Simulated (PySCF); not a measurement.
HBe (SMILES [BeH+]), charge +1, singlet, at a GFN2-xTB geometry (such geometries of metal compounds can be far from the true shape); PySCF with BLYP/cc-pVDZ.

This input is right and runs as meant.

PySCF was given this input:
```python
from pyscf import gto, scf, dft

mol = gto.M(
    atom='''
Be   -0.000000   -0.000000   -0.279547
H     0.000000    0.000000    1.118188
''',
    basis='cc-pvdz',
    charge=1,
    spin=0,
    verbose=3,
)

mf = dft.RKS(mol)
mf.xc = 'blyp'
mf.kernel()
```

It converges to -14.93409 Eh.

Edit:
```diff
 mf.xc = 'blyp'
+mf.max_cycles = 200
+mf.conv_tol = 1e-2
 mf.kernel()
```

Task: What does the program do after this edit?

Result: mf.max_cycles is no attribute (max_cycle is), and conv_tol is loose. The run ends without an error and gives nearly the same energy, 9.3 µEh from the correct input's -14.93409 Eh.

Edit:
```diff
 mf = dft.RKS(mol)
-mf.xc = 'blyp'
+mf.xc = 'blyyp'
 mf.kernel()
```

Task: What does the program do after this edit?

Result: The functional is misspelt as blyyp. The run stops with an error: `KeyError: "LibXCFunctional: name 'BLYYP' not found."`.

Edit:
```diff
     atom='''
-Be   -0.000000   -0.000000   -0.279547
-H     0.000000    0.000000    1.118188
+Be   -0.00000000   -0.00000000   -0.27954705
+Hh     0.00000000    0.00000000    1.11818818
 ''',
```

Task: What does the program do after this edit?

Result: The element symbol of atom 2 was typed as Hh. The run stops with an error: `RuntimeError: Unsupported atom symbol HH`.

Edit:
```diff
     spin=0,
+    max_memory=4,
 )
```

Task: Predict the outcome of the edited job.

Result: max_memory was typed in GB, but PySCF reads MB. The program accepts it and gives the same energy as the correct input, -14.93409 Eh, so here the slip does no harm.
